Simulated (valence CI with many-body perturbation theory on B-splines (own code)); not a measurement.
At77+: E2, E3, M1, M2 decay

Level of theory: valence CI with perturbative core correlation (CI+MBPT): six valence electrons over a frozen Dirac-Fock core [He], radial functions for each j: 9 s, 9 p, 8 d, 6 f, 3 g, 1 h, with the one-electron correlation potential Σ1, the two-electron term Σ2, the three-electron term Σ3, Breit, model QED; selected CI, second order for the rest, scaled by the run's own slope (own B-spline code, finite nucleus).

No measured spectrum was set against this ion. As an estimate, large intervals hold to a few tenths of a per cent, small ones and those within an open d or f shell to about a per cent. Among the levels kept, up to 1900 cm⁻¹ of a level comes from second order outside the variational space, and about a tenth of that is noise between levels of different J, which matters for small intervals.

Lines 1 to 41 of 41 in falling wavelength, among levels below 14878 eV, chosen from the decays that carry over 1 % of a level's rate. Wavelengths and rates use the calculated energies. Electric multipoles are in the length gauge with retardation, E1 and E2 with the static RPA response of the core. M1 uses the relativistic operator with retardation. S is in atomic units (e²a₀⁴ for E2 and M2, e²a₀⁶ for E3), for M1 in squared Bohr magnetons. Weak lines are less certain than strong ones. Lines between different terms over intervals too small for the method are left out, as are lines whose strength nearly cancels. The highest levels of a list are the least certain.

Levels are named by their leading jj configuration (3d3/2^4 stands for four electrons in 3d with j = 3/2), which in mixed levels can hold well under half, so a name can repeat and another be missing. Letters in brackets count levels of one name in rising energy.

| λ vac (Å) | Upper | Lower | Type | A (s⁻¹) | S (a.u.) |
| --- | --- | --- | --- | --- | --- |
| 164.5 | (2s^2 2p1/2^2 2p3/2^2) J=0 | (2s^2 2p1/2^2 2p3/2^2) J=2 | E2 | 1.35e+02 | 1.45e-05 |
| 4.752 | (2s^2 2p1/2 2p3/2^3) J=1 | (2s^2 2p1/2^2 2p3/2^2) J=0 | M1 | 5.34e+10 | 6.37e-01 |
| 4.655 | (2s^2 2p1/2 2p3/2^2 3p1/2) J=1 [a] | (2s^2 2p1/2^2 2p3/2 3p1/2) J=2 | M1 | 2.83e+10 | 3.18e-01 |
| 4.653 | (2s^2 2p1/2 2p3/2^2 3p1/2) J=1 [a] | (2s^2 2p1/2^2 2p3/2 3p1/2) J=1 | M1 | 1.41e+11 | 1.58e+00 |
| 4.641 | (2s^2 2p1/2 2p3/2^2 3p1/2) J=2 [a] | (2s^2 2p1/2^2 2p3/2 3p1/2) J=2 | M1 | 1.32e+11 | 2.45e+00 |
| 4.618 | (2s^2 2p1/2 2p3/2^3) J=1 | (2s^2 2p1/2^2 2p3/2^2) J=2 | M1 | 1.43e+11 | 1.57e+00 |
| 4.587 | (2s^2 2p1/2 2p3/2^3) J=2 | (2s^2 2p1/2^2 2p3/2^2) J=2 | M1 | 8.52e+10 | 1.52e+00 |
| 4.587 | (2s^2 2p1/2 2p3/2^3) J=2 | (2s^2 2p1/2^2 2p3/2^2) J=2 | E2 | 2.00e+09 | 1.81e-05 |
| 4.524 | (2s^2 2p3/2^4) J=0 | (2s^2 2p1/2 2p3/2^3) J=1 | M1 | 3.53e+11 | 1.21e+00 |
| 4.503 | (2s^2 2p1/2 2p3/2^2 3p1/2) J=1 [b] | (2s^2 2p1/2^2 2p3/2 3p1/2) J=2 | M1 | 7.51e+10 | 7.62e-01 |
| 4.403 | (2s^2 2p1/2 2p3/2^2 3p1/2) J=0 | (2s^2 2p1/2^2 2p3/2 3p1/2) J=1 | M1 | 9.19e+10 | 2.91e-01 |
| 1.079 | (2s^2 2p1/2^2 2p3/2 3p1/2) J=1 | (2s^2 2p1/2^2 2p3/2^2) J=0 | M1 | 7.57e+10 | 1.06e-02 |
| 1.079 | (2s^2 2p1/2^2 2p3/2 3p1/2) J=2 | (2s^2 2p1/2^2 2p3/2^2) J=0 | E2 | 1.17e+12 | 7.66e-06 |
| 1.076 | (2s^2 2p1/2 2p3/2^2 3p1/2) J=1 [a] | (2s^2 2p1/2 2p3/2^3) J=2 | E2 | 6.16e+11 | 2.38e-06 |
| 1.076 | (2s^2 2p1/2 2p3/2^2 3p1/2) J=1 [a] | (2s^2 2p1/2 2p3/2^3) J=2 | M1 | 3.90e+10 | 5.39e-03 |
| 1.075 | (2s^2 2p1/2 2p3/2^2 3p1/2) J=2 [a] | (2s^2 2p1/2 2p3/2^3) J=2 | M1 | 1.27e+11 | 2.92e-02 |
| 1.075 | (2s^2 2p1/2 2p3/2^2 3p1/2) J=2 [a] | (2s^2 2p1/2 2p3/2^3) J=2 | E2 | 4.56e+10 | 2.92e-07 |
| 1.074 | (2s^2 2p1/2 2p3/2^2 3p1/2) J=1 [a] | (2s^2 2p1/2 2p3/2^3) J=1 | E2 | 6.16e+11 | 2.36e-06 |
| 1.074 | (2s^2 2p1/2 2p3/2^2 3p1/2) J=1 [a] | (2s^2 2p1/2 2p3/2^3) J=1 | M1 | 1.96e+11 | 2.71e-02 |
| 1.074 | (2s^2 2p1/2 2p3/2^2 3p1/2) J=3 | (2s^2 2p1/2 2p3/2^3) J=2 | E2 | 3.64e+12 | 3.24e-05 |
| 1.073 | (2s^2 2p1/2 2p3/2^2 3p1/2) J=2 [a] | (2s^2 2p1/2 2p3/2^3) J=1 | E2 | 2.84e+12 | 1.81e-05 |
| 1.072 | (2s^2 2p1/2^2 2p3/2 3p1/2) J=1 | (2s^2 2p1/2^2 2p3/2^2) J=2 | E2 | 3.09e+12 | 1.17e-05 |
| 1.072 | (2s^2 2p1/2^2 2p3/2 3p1/2) J=1 | (2s^2 2p1/2^2 2p3/2^2) J=2 | M1 | 1.95e+11 | 2.67e-02 |
| 1.072 | (2s^2 2p1/2^2 2p3/2 3p1/2) J=2 | (2s^2 2p1/2^2 2p3/2^2) J=2 | E2 | 4.27e+12 | 2.70e-05 |
| 1.072 | (2s^2 2p1/2^2 2p3/2 3p1/2) J=2 | (2s^2 2p1/2^2 2p3/2^2) J=2 | M1 | 1.17e+11 | 2.68e-02 |
| 1.072 | (2s^2 2p1/2 2p3/2^2 3p1/2) J=3 | (2s^2 2p1/2 2p3/2^3) J=1 | E2 | 6.06e+11 | 5.36e-06 |
| 1.069 | (2s^2 2p1/2 2p3/2^2 3p1/2) J=2 [b] | (2s^2 2p1/2 2p3/2^3) J=2 | E2 | 2.07e+12 | 1.29e-05 |
| 1.069 | (2s^2 2p1/2 2p3/2^2 3p1/2) J=2 [b] | (2s^2 2p1/2 2p3/2^3) J=2 | M1 | 8.70e+10 | 1.97e-02 |
| 1.067 | (2s^2 2p1/2 2p3/2^2 3p1/2) J=1 [b] | (2s^2 2p1/2 2p3/2^3) J=2 | E2 | 1.59e+12 | 5.90e-06 |
| 1.067 | (2s^2 2p1/2 2p3/2^2 3p1/2) J=1 [b] | (2s^2 2p1/2 2p3/2^3) J=2 | M1 | 1.01e+11 | 1.37e-02 |
| 1.067 | (2s 2p1/2^2 2p3/2^2 3p1/2) J=0 | (2s 2p1/2^2 2p3/2^3) J=2 | E2 | 3.16e+12 | 3.91e-06 |
| 1.067 | (2s^2 2p1/2 2p3/2^2 3p1/2) J=2 [b] | (2s^2 2p1/2 2p3/2^3) J=1 | E2 | 4.93e+11 | 3.04e-06 |
| 1.066 | (2s^2 2p1/2 2p3/2^2 3p1/2) J=1 [b] | (2s^2 2p1/2 2p3/2^3) J=1 | E2 | 1.59e+12 | 5.87e-06 |
| 1.062 | (2s^2 2p1/2 2p3/2^2 3p1/2) J=0 | (2s^2 2p1/2 2p3/2^3) J=2 | E2 | 3.17e+12 | 3.81e-06 |
| 1.060 | (2s^2 2p1/2 2p3/2^2 3p1/2) J=0 | (2s^2 2p1/2 2p3/2^3) J=1 | M1 | 1.18e+11 | 5.21e-03 |
| 1.008 | (2s^2 2p1/2^2 2p3/2 3p3/2) J=2 | (2s^2 2p1/2^2 2p3/2^2) J=0 | E2 | 1.25e+12 | 5.80e-06 |
| 1.005 | (2s^2 2p1/2^2 2p3/2 3p3/2) J=3 | (2s^2 2p1/2^2 2p3/2^2) J=2 | E2 | 2.45e+12 | 1.57e-05 |
| 1.005 | (2s^2 2p1/2^2 2p3/2 3p3/2) J=1 | (2s^2 2p1/2^2 2p3/2^2) J=2 | E2 | 2.46e+12 | 6.77e-06 |
| 0.9996 | (2s^2 2p1/2^2 2p3/2 3p3/2) J=0 | (2s^2 2p1/2^2 2p3/2^2) J=2 | E2 | 6.27e+12 | 5.59e-06 |
| 0.9790 | (2s^2 2p1/2^2 2p3/2 3d5/2) J=4 | (2s^2 2p1/2^2 2p3/2^2) J=2 | M2 | 2.19e+11 | 1.58e-06 |
| 0.9790 | (2s^2 2p1/2^2 2p3/2 3d5/2) J=4 | (2s^2 2p1/2^2 2p3/2^2) J=2 | E3 | 1.65e+10 | 4.08e-07 |

Timing: the calculation behind this needed 5.1 min (wall time) on one thread of Intel Xeon at 2.3 GHz. The host was shared, so the time is rough.
